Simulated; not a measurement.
Results of a calculation; reference values are marked as such.
The dubnium anion Db- inside a hard spherical wall (all orbitals vanish at R), configuration held at [Rn] 5f14 6d4 7s2 and not refilled when levels cross. Level of theory: scalar-relativistic Kohn-Sham, LDA (Slater exchange, Perdew-Wang correlation), spin-polarised, spherical densities, point nucleus; open shells are filled with parallel spins first (spin-orbit coupling, left out, can overturn this in heavy ions) (a radial shooting solver on a logarithmic mesh with Libxc functionals). Eigenvalues in eV for spin up, with the zero of energy where the potential of the charges vanishes at infinity; a dash marks a level that is unbound or too diffuse for the functional's potential to be trusted. A positive occupied level is held by the wall or, in an anion where self-interaction has pushed it up, behind a barrier. The pressure on the wall is -dE/dV.

R (bohr)  E (hartree)  kinetic (hartree)    e(6p)    e(5f)   e(7s)   e(6d)  e(7p, empty)  e(7d, empty)  pressure (GPa)
12        -39500.6902          50181.803  -30.850  -16.859  -1.493   2.268         2.763         5.056          0.0241
8         -39500.6635          50181.919  -29.526  -15.501  -0.553   3.390         4.478         9.928           0.767
5         -39500.3226          50183.344  -23.741   -9.391   4.712   8.731        13.286        27.752            34.4
3.5       -39498.6990          50189.540  -13.452    2.132  20.974  20.965        39.119        67.988             499
3         -39496.6394          50197.644   -5.617   11.009  37.887  31.666        64.092        102.15            1620
2.5       -39491.2446          50218.880    9.982   27.666  75.652  53.550        115.68        167.80            6580
2         -39474.1093          50283.508   48.825   63.475  172.62  107.36        237.59        312.83           35700
1.5       -39403.4728          50529.959   180.67   157.01  472.07  279.04        588.79        703.74          297000

Timing: 8 timed runs behind this needed 0.37 to 0.47 s of wall time each (median 0.38 s), on one thread of Arm Neoverse V2. The hosts were shared, so the times are rough.
